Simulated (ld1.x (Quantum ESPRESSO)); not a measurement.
Building the TM potential for curium (Cm) (PBEsol, scalar-relativistic).

curium, norm-conserving Troullier–Martins (Kleinman–Bylander form), made with ld1.x (Quantum ESPRESSO) 7.5 (PBEsol, scalar-relativistic). Core [Xe] 4f14 5d10, reference 5f6 6s2 6p6 6d2 7s2 7p0. Waves: 6s (bound): rc 2.25 bohr; 6p (bound): rc 2.80 bohr; 6d (bound): rc 3.60 bohr; 5f (bound): rc 0.95 bohr. Local part: all-electron potential smoothed inside 0.95 bohr (lloc = -2). Core correction: none.

Occupied shells without a wave of their own: 7s. They enter only through the test configuration that unscreens the potential.

All-electron outer shells of the reference configuration (PBEsol, scalar-relativistic, ld1.x):

```
shell  level (eV)  outermost node (bohr)  outermost maximum (bohr)
   5p     -252.58                   0.38                      0.65
   5d     -125.90                   0.40                      0.73
   6s      -59.37                   0.71                      1.22
   6p      -28.38                   0.81                      1.47
   5f      -10.60                   0.40                      0.90
   7s       -4.98                   1.58                      3.11
   6d       -2.90                   0.97                      2.14
   7p       -1.16                   2.01                      4.53
```

(1) Does this generation succeed?

Results:

(1) No. ld1.x (Quantum ESPRESSO) 7.5 stopped with "run_pseudo: Errors in PS-KS equation": the pseudo-atom solver did not find the valence states with the expected number of nodes, which is the usual sign of a ghost state. Before that it printed "Warning: n=2, l=0 expected 1 nodes, found 2".

The calculation behind this lasted 1.7 s of wall time on one thread (processor not recorded).
